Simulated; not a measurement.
The thorium ion Th2+, 88 electrons, occupied as [Rn] 5f1 6d1. Calculated with a radial shooting solver on a logarithmic mesh with Libxc functionals: scalar-relativistic Kohn-Sham, r2SCAN, spin-unpolarised, spherical densities, finite nucleus; meta-GGA in the generalised Kohn-Sham scheme; Fermi nuclear charge, rms radius 5.7848 fm.

Radial electron density D(r) = 4 pi r^2 rho(r):

```
   r/bohr * D(r) (the largest magnitude, 176, reaches the edge; | marks zero)
 0.001645 |           *
  0.00193 |             *
 0.002247 |                *
 0.002616 |                   *
 0.003046 |                      *
 0.003574 |                         *
 0.004161 |                             *
 0.004844 |                                *
 0.005684 |                                   *
 0.006617 |                                     *
 0.007703 |                                       *
  0.00904 |                                       *
  0.01052 |                                       *
  0.01225 |                                      *
  0.01438 |                                    *
  0.01674 |                                   *
  0.01949 |                                   *
  0.02287 |                                     *
  0.02662 |                                         *
  0.03099 |                                              *
  0.03637 |                                                    *
  0.04234 |                                                      *
  0.04929 |                                                     *
  0.05784 |                                                 *
  0.06733 |                                            *
  0.07839 |                                          *
  0.09126 |                                             *
   0.1071 |                                                  *
   0.1247 |                                                    *
   0.1451 |                                               *
   0.1703 |                                      *
   0.1983 |                                *
   0.2308 |                               *
   0.2709 |                                   *
   0.3153 |                                    *
   0.3671 |                               *
   0.4308 |                      *
   0.5015 |               *
   0.5839 |            *
   0.6852 |          *
   0.7977 |         *
   0.9286 |       *
     1.09 |    *
    1.269 |   *
    1.477 |  *
    1.733 | *
    2.018 | *
    2.349 |*
    2.734 |*
    3.209 *
    3.736 *
    4.349 *
    5.103 *
    5.941 *
    6.917 *
    8.117 *
```

D(r) has 4 maxima, at r = 0.00897, 0.0437, 0.122, 0.303 bohr, and minima at 0.0178, 0.0771, 0.217 bohr, inside which lie 1.84, 10.86, 30.13 electrons.

Cost: the calculation behind this took 0.16 s on one thread (processor not recorded).
